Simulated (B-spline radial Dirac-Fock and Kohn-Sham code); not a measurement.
# Form factor and incoherent scattering function of Bh³⁺

System: the Bh³⁺ ion, 1s2 2s2 2p6 3s2 3p6 3d10 4s2 4p6 4d10 4f14 5s2 5p6 5d10 5f14 6s2 6p6 6d4 (predicted ground configuration).

Calculated with a radial atomic solver, using configuration-average Dirac-Fock orbitals. f₀ is the Fourier transform of the spherical electron density, S the Waller-Hartree incoherent function, and s = sin θ/λ. The electron scattering factor follows from the Mott-Bethe formula f_e = 0.023934 Å⁻¹·(Z − f₀)/s².

```csv
s (Å⁻¹),f₀,S,f_e (Å)
0,104.000,0.000,–
0.05,103.050,1.002,37.816
0.1,100.385,3.555,15.831
0.15,96.470,6.764,11.201
0.2,91.845,9.996,9.068
0.25,86.962,13.039,7.673
0.3,82.127,15.893,6.614
0.35,77.512,18.597,5.761
0.4,73.199,21.179,5.056
0.45,69.216,23.648,4.466
0.5,65.564,26.001,3.967
0.6,59.175,30.364,3.180
0.7,53.840,34.337,2.597
0.8,49.360,38.015,2.156
0.9,45.568,41.432,1.815
1,42.325,44.601,1.548
1.1,39.516,47.553,1.335
1.2,37.044,50.324,1.163
1.4,32.807,55.358,0.906
1.6,29.173,59.639,0.728
1.8,25.945,63.149,0.599
2,23.088,66.055,0.502
2.5,17.699,71.920,0.342
3,14.577,76.844,0.246
3.5,12.734,81.033,0.184
4,11.312,84.414,0.143
5,8.723,89.155,0.094
6,6.741,92.320,0.067
```

f₀ starts at the number of electrons, 104, and has fallen to half at s ≈ 0.74 Å⁻¹. The sum of ⟨r²⟩ over the electrons is 52.47 bohr². For an ion f_e diverges as s goes to zero, because of the net charge.
